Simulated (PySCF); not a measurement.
Ga2(mu-Cl)2(H)4 (Cl2Ga2H4), SMILES [Cl][GaH2].[Cl][GaH2] (of the two monomers; the molecule is their bridged dimer), neutral, multiplicity 1.

Geometry optimised at B3LYP-D3(BJ)/def2-SVP. The isomer is the one that the SMILES or the coordinates give; other isomers of the formula were not compared.

These are CAM-B3LYP/def2-TZVP run with PySCF values and carry that method's errors.

Gas-phase values at a fixed geometry.

* **total energy**: -4772.91605 hartree
* **point group**: C2v
* **highest occupied level**: -9.82 eV
* **lowest empty level**: -0.11 eV
* **orbital gap**: 9.71 eV
* **dipole moment**: 0.01 D
* **quadrupole, principal values (traceless, Buckingham form, about the centre of nuclear charge)**: -4.68, -1.59, 6.27 D·Å
* **mean static polarisability**: 81.4 bohr³ (12.06 Å³)
* **polarisability, principal values**: 72.4, 77.5, 94.3 bohr³
